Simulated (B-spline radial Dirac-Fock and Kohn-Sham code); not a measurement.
## X-ray scattering factor of Pt⁷⁵⁺

System: Pt⁷⁵⁺ in the configuration 1s2 2s1.

Input of the calculation (task.json; shells as n, l, electrons):

```json
{"items": [{
  "Z": 78,
  "q": 75,
  "cfg": [[1, 0, 2], [2, 0, 1]],
  "A": 195,
  "rrms": 5.427,
  "do": ["scatter"],
  "s": [0.0, 0.08, 0.1, 0.13, 0.16, 0.2, 0.25, 0.3, 0.38, 0.47, 0.58, 0.72, 0.89, 1.11, 1.37, 1.7, 2.11, 2.62, 3.25, 4.03, 5.0, 6.2, 7.69],
  "pz": [0, 0.1, 0.14, 0.21, 0.3, 0.44, 0.63, 0.92, 1.3, 1.9, 2.8, 4.0, 5.8, 8.4, 12.0, 18.0, 25.0, 37.0, 53.0, 77.0, 110.0],
  "hv_scatter": [5000, 17479.3, 20000, 30000, 50000, 100000, 500000, 1000000]
}]}
```

Launch: `python xray_run.py task.json out`

Level of theory: relativistic Hartree-Fock (Dirac-Fock) wave functions, averaged over the configuration; a radial finite-basis atomic code. f₀ is the Fourier transform of the spherical electron density, S the Waller-Hartree incoherent function, and s = sin θ/λ. The electron scattering factor follows from the Mott-Bethe formula f_e = 0.023934 Å⁻¹·(Z − f₀)/s².

```
s (Å⁻¹)     f₀      S  f_e (Å)
      0  3.000  0.000        –
   0.08  3.000  0.001  280.478
    0.1  3.000  0.001  179.506
   0.13  2.999  0.002  106.217
   0.16  2.999  0.002   70.120
    0.2  2.998  0.004   44.877
   0.25  2.997  0.006   28.722
    0.3  2.996  0.008   19.946
   0.38  2.993  0.014   12.432
   0.47  2.990  0.021    8.127
   0.58  2.984  0.031    5.337
   0.72  2.976  0.048    3.464
   0.89  2.963  0.072    2.267
   1.11  2.943  0.111    1.458
   1.37  2.915  0.165    0.957
    1.7  2.871  0.245    0.622
   2.11  2.807  0.358    0.404
   2.62  2.715  0.509    0.262
   3.25  2.588  0.698    0.171
   4.03  2.422  0.912    0.111
      5  2.219  1.132    0.073
    6.2  1.996  1.336    0.047
   7.69  1.776  1.529    0.031
```

f₀ starts at the number of electrons, 3. The sum of ⟨r²⟩ over the electrons is 0.006390 bohr². For an ion f_e diverges as s goes to zero, because of the net charge.
